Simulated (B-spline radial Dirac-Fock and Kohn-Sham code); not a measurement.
Scattering functions of Zn⁺

System: zinc as Zn⁺ in the configuration [Ar] 3d10 4p1 (not the ground configuration).

Method: Dirac-Fock densities. Computed with a radial B-spline solver. f₀ is the Fourier transform of the spherical electron density, S the Waller-Hartree incoherent function, and s = sin θ/λ. The electron scattering factor follows from the Mott-Bethe formula f_e = 0.023934 Å⁻¹·(Z − f₀)/s².

```tsv
s (Å⁻¹)	f₀	S	f_e (Å)
0	29.000	0.000	–
0.08	27.873	1.423	7.956
0.1	27.344	1.959	6.357
0.12	26.768	2.494	5.371
0.15	25.851	3.299	4.414
0.18	24.891	4.122	3.774
0.23	23.225	5.520	3.065
0.28	21.509	6.889	2.592
0.34	19.454	8.438	2.183
0.42	16.865	10.329	1.782
0.51	14.319	12.252	1.443
0.62	11.829	14.334	1.131
0.76	9.582	16.566	0.846
0.94	7.816	18.783	0.601
1.15	6.656	20.632	0.422
1.4	5.775	22.191	0.296
1.72	4.834	23.653	0.204
2.1	3.802	24.929	0.142
2.58	2.757	26.026	0.098
3.16	1.960	26.836	0.067
3.87	1.470	27.423	0.046
4.74	1.195	27.886	0.031
5.8	0.997	28.275	0.021
```

f₀ starts at the number of electrons, 29, and has fallen to half at s ≈ 0.50 Å⁻¹. The sum of ⟨r²⟩ over the electrons is 27.23 bohr². For an ion f_e diverges as s goes to zero, because of the net charge.
